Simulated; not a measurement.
Correlation energies from several functionals, in hartree. Species: N3+ [He] 2s2; Ba+ [Xe] 6s1; Mt4+ [Rn] 5f14 6d5. Calculated with a radial shooting solver on a logarithmic mesh with Libxc functionals: non-relativistic Kohn-Sham, exchange-only LDA, spin-polarised, spherical densities, point nucleus. Every spin shell is full or empty, so the densities are truly spherical. Functionals are evaluated on that one density, not self-consistently.

functional        N3+      Ba+     Mt4+
PW92         -0.29148  -5.3180  -11.598
PZ           -0.29107  -5.3186  -11.609
PBEsol       -0.12162  -3.3733  -7.7909
P86          -0.11398  -3.3888  -7.8305
PW91         -0.11288  -3.2231  -7.4989
AM05         -0.25565  -4.9619  -11.010
OP (B88)     -0.12829  -2.7260  -5.8266
TPSS         -0.10027  -2.9834  -7.0037
r2SCAN       -0.10013  -3.0066  -7.0525
B95          -0.12446  -3.6634  -8.8019
Tao-Mo      -0.076901  -2.8859  -6.8893

Cost: 3 timed runs behind this took 0.07 to 0.33 s of wall time each, on one thread (processor not recorded).
